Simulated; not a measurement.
**Molecular dynamics of CH8BNO**

Input file:

```yaml
crystal:
  periodic: [false, false, false]
  atoms:
    - { symbol: B, position_ang: [0.02798, 0.327023, 0.282332] }
    - { symbol: "N", position_ang: [0.008622, -0.132609, 1.789442] }
    - { symbol: H, position_ang: [-0.705436, -0.803361, 2.057492] }
    - { symbol: H, position_ang: [0.89797, -0.403517, 2.199571] }
    - { symbol: H, position_ang: [1.111219, 0.281928, -0.235144] }
    - { symbol: H, position_ang: [-0.910523, -0.094252, -0.347082] }
    - { symbol: O, position_ang: [-0.274966, 1.844898, 0.755359] }
    - { symbol: C, position_ang: [-1.470982, 2.491838, 0.325805] }
    - { symbol: H, position_ang: [-2.346582, 1.83887, 0.436306] }
    - { symbol: H, position_ang: [-1.609761, 3.402349, 0.917303] }
    - { symbol: H, position_ang: [-1.365302, 2.762082, -0.728842] }
    - { symbol: H, position_ang: [-0.300739, 1.200351, 1.743658] }
basis:
  gaussian: { orbitals: "6-31G*" }
hamiltonian:
  xc: b3lyp
md:
  timestep: 0.5
  n_steps: 200
  ensemble: nve
  temperature: 100.0
  initial_velocities: maxwell_boltzmann
  seed: 4278
```

Launched with:

```bash
$ dft run input.yaml --threads 1 --pin off --max-ram 2048MiB --backend cpu --events-out ev --progress --plain --runs-dir out
```

It starts at the highest image of a converged band, a first-order saddle point between two minima.

Output, in part (one step line in 7, the closing report, with atoms numbered from 0):

```
md step     0: t =     0.00 fs  T =   100.0 K  F+E_penalty+E_count = -5380.80241920 eV  E_kin = 0.129260 eV  conserved = -5380.67315920 eV  (23 SCF iters)
md step     7: t =     3.50 fs  T =    48.6 K  F+E_penalty+E_count = -5380.73522968 eV  E_kin = 0.062765 eV  conserved = -5380.67246447 eV  (22 SCF iters)
md step    14: t =     7.00 fs  T =    43.3 K  F+E_penalty+E_count = -5380.72856985 eV  E_kin = 0.055938 eV  conserved = -5380.67263209 eV  (23 SCF iters)
md step    21: t =    10.50 fs  T =    88.7 K  F+E_penalty+E_count = -5380.78741947 eV  E_kin = 0.114633 eV  conserved = -5380.67278631 eV  (25 SCF iters)
md step    28: t =    14.00 fs  T =   151.2 K  F+E_penalty+E_count = -5380.86810444 eV  E_kin = 0.195378 eV  conserved = -5380.67272648 eV  (25 SCF iters)
md step    35: t =    17.50 fs  T =   186.0 K  F+E_penalty+E_count = -5380.91321756 eV  E_kin = 0.240378 eV  conserved = -5380.67283919 eV  (25 SCF iters)
md step    42: t =    21.00 fs  T =   184.8 K  F+E_penalty+E_count = -5380.91182468 eV  E_kin = 0.238924 eV  conserved = -5380.67290113 eV  (24 SCF iters)
md step    49: t =    24.50 fs  T =   180.9 K  F+E_penalty+E_count = -5380.90649989 eV  E_kin = 0.233866 eV  conserved = -5380.67263359 eV  (25 SCF iters)
md step    56: t =    28.00 fs  T =   196.1 K  F+E_penalty+E_count = -5380.92616633 eV  E_kin = 0.253518 eV  conserved = -5380.67264840 eV  (22 SCF iters)
md step    63: t =    31.50 fs  T =   228.6 K  F+E_penalty+E_count = -5380.96866545 eV  E_kin = 0.295490 eV  conserved = -5380.67317549 eV  (25 SCF iters)
md step    70: t =    35.00 fs  T =   204.1 K  F+E_penalty+E_count = -5380.93635524 eV  E_kin = 0.263856 eV  conserved = -5380.67249930 eV  (22 SCF iters)
md step    77: t =    38.50 fs  T =   242.9 K  F+E_penalty+E_count = -5380.98681558 eV  E_kin = 0.314022 eV  conserved = -5380.67279380 eV  (25 SCF iters)
md step    84: t =    42.00 fs  T =   273.0 K  F+E_penalty+E_count = -5381.02581596 eV  E_kin = 0.352858 eV  conserved = -5380.67295840 eV  (26 SCF iters)
md step    91: t =    45.50 fs  T =   262.8 K  F+E_penalty+E_count = -5381.01243888 eV  E_kin = 0.339689 eV  conserved = -5380.67275026 eV  (27 SCF iters)
md step    98: t =    49.00 fs  T =   256.7 K  F+E_penalty+E_count = -5381.00444288 eV  E_kin = 0.331758 eV  conserved = -5380.67268500 eV  (26 SCF iters)
md step   105: t =    52.50 fs  T =   291.4 K  F+E_penalty+E_count = -5381.04957190 eV  E_kin = 0.376618 eV  conserved = -5380.67295427 eV  (26 SCF iters)
md step   112: t =    56.00 fs  T =   300.3 K  F+E_penalty+E_count = -5381.06084395 eV  E_kin = 0.388183 eV  conserved = -5380.67266105 eV  (26 SCF iters)
md step   119: t =    59.50 fs  T =   304.6 K  F+E_penalty+E_count = -5381.06652242 eV  E_kin = 0.393744 eV  conserved = -5380.67277840 eV  (26 SCF iters)
md step   126: t =    63.00 fs  T =   325.3 K  F+E_penalty+E_count = -5381.09358937 eV  E_kin = 0.420501 eV  conserved = -5380.67308853 eV  (27 SCF iters)
md step   133: t =    66.50 fs  T =   326.9 K  F+E_penalty+E_count = -5381.09511303 eV  E_kin = 0.422579 eV  conserved = -5380.67253453 eV  (23 SCF iters)
md step   140: t =    70.00 fs  T =   357.1 K  F+E_penalty+E_count = -5381.13452383 eV  E_kin = 0.461624 eV  conserved = -5380.67289993 eV  (22 SCF iters)
md step   147: t =    73.50 fs  T =   350.7 K  F+E_penalty+E_count = -5381.12604029 eV  E_kin = 0.453297 eV  conserved = -5380.67274376 eV  (22 SCF iters)
md step   154: t =    77.00 fs  T =   345.8 K  F+E_penalty+E_count = -5381.11973151 eV  E_kin = 0.447020 eV  conserved = -5380.67271188 eV  (22 SCF iters)
md step   161: t =    80.50 fs  T =   357.0 K  F+E_penalty+E_count = -5381.13439861 eV  E_kin = 0.461405 eV  conserved = -5380.67299345 eV  (25 SCF iters)
md step   168: t =    84.00 fs  T =   360.3 K  F+E_penalty+E_count = -5381.13836772 eV  E_kin = 0.465675 eV  conserved = -5380.67269226 eV  (23 SCF iters)
md step   175: t =    87.50 fs  T =   378.6 K  F+E_penalty+E_count = -5381.16216070 eV  E_kin = 0.489342 eV  conserved = -5380.67281880 eV  (26 SCF iters)
md step   182: t =    91.00 fs  T =   336.9 K  F+E_penalty+E_count = -5381.10817279 eV  E_kin = 0.435499 eV  conserved = -5380.67267376 eV  (23 SCF iters)
md step   189: t =    94.50 fs  T =   319.7 K  F+E_penalty+E_count = -5381.08601961 eV  E_kin = 0.413230 eV  conserved = -5380.67279006 eV  (23 SCF iters)
md step   196: t =    98.00 fs  T =   346.5 K  F+E_penalty+E_count = -5381.12063860 eV  E_kin = 0.447836 eV  conserved = -5380.67280225 eV  (23 SCF iters)
md step   200: t =   100.00 fs  T =   364.8 K  F+E_penalty+E_count = -5381.14455742 eV  E_kin = 0.471565 eV  conserved = -5380.67299280 eV  (24 SCF iters)
Total energy: -5381.14478550 eV, -197.7534233961 hartree
Atom 0 at     0.198112    -0.617726     0.439423 Å, force     0.100760    -0.129255    -0.612894 eV/Å
Atom 1 at     0.197269    -0.752438     1.824069 Å, force     0.202351    -0.261041     0.132315 eV/Å
Atom 2 at    -0.599631    -1.090233     2.349609 Å, force     0.031242     0.110816    -0.011561 eV/Å
Atom 3 at     1.071982    -0.818032     2.331220 Å, force    -0.130099     0.146872     0.113689 eV/Å
Atom 4 at     1.225933    -0.425233    -0.157622 Å, force    -0.087475     0.075606     0.261924 eV/Å
Atom 5 at    -0.808551    -0.782873    -0.188438 Å, force    -0.128603     0.136978     0.147792 eV/Å
Atom 6 at    -0.372886     2.770892     0.721382 Å, force     0.087086    -0.261533     0.870000 eV/Å
Atom 7 at    -1.679499     2.849720     0.191374 Å, force    -0.169709    -0.826590    -0.430207 eV/Å
Atom 8 at    -2.279655     1.922510     0.376007 Å, force     0.301552     0.512380    -0.111607 eV/Å
Atom 9 at    -2.239489     3.712272     0.537363 Å, force    -0.252911     0.391036     0.357478 eV/Å
Atom 10 at    -1.554624     2.964112    -0.887885 Å, force    -0.081134    -0.071436    -0.091250 eV/Å
Atom 11 at    -0.452239     2.484840     1.658277 Å, force     0.126940     0.176165    -0.625680 eV/Å
Dipole moment:    -0.252841    -0.188905     0.592315 e Å
```

The run went to its last step. The conserved energy stayed within 0.064 meV per atom of its start (net change 0.014 meV per atom), so the integration is sound. The kinetic energy rose, since the run started high on the potential surface and went downhill. It ends in pieces (BH4N + CH4O), so much of that is their flight and rotation, not heat. A run of 0.1 ps of so small a system gives no equilibrium averages. The orbitals stay closed-shell, which can raise the energy where a bond breaks towards radicals; this wasn't checked here.

Between its relaxed ends the band would form B1–O7, N2–H12 and break O7–H12. These pairs go: B1–O7 1.62 → 3.45 Å, N2–H12 1.37 → 3.31 Å, O7–H12 1.18 → 0.98 Å. In the last frame they stand as before the step (other bonds may differ from the relaxed reactants and products). It ends as BH4N + CH4O. Pairs count as bonded within 1.25 times the sum of covalent radii (0.12 Å more for H–H).

Last frame:

```xyz
12
Properties=species:S:1:pos:R:3
B 0.198 -0.618 0.439
N 0.197 -0.752 1.824
H -0.600 -1.090 2.350
H 1.072 -0.818 2.331
H 1.226 -0.425 -0.158
H -0.809 -0.783 -0.188
O -0.373 2.771 0.721
C -1.679 2.850 0.191
H -2.280 1.923 0.376
H -2.240 3.712 0.537
H -1.555 2.964 -0.888
H -0.452 2.485 1.658
```

The run took 9.2 min on 1 thread of AMD EPYC 7R43 64-Core Processor (Zen 3), with other jobs on the host, peak memory 0.18 GiB.
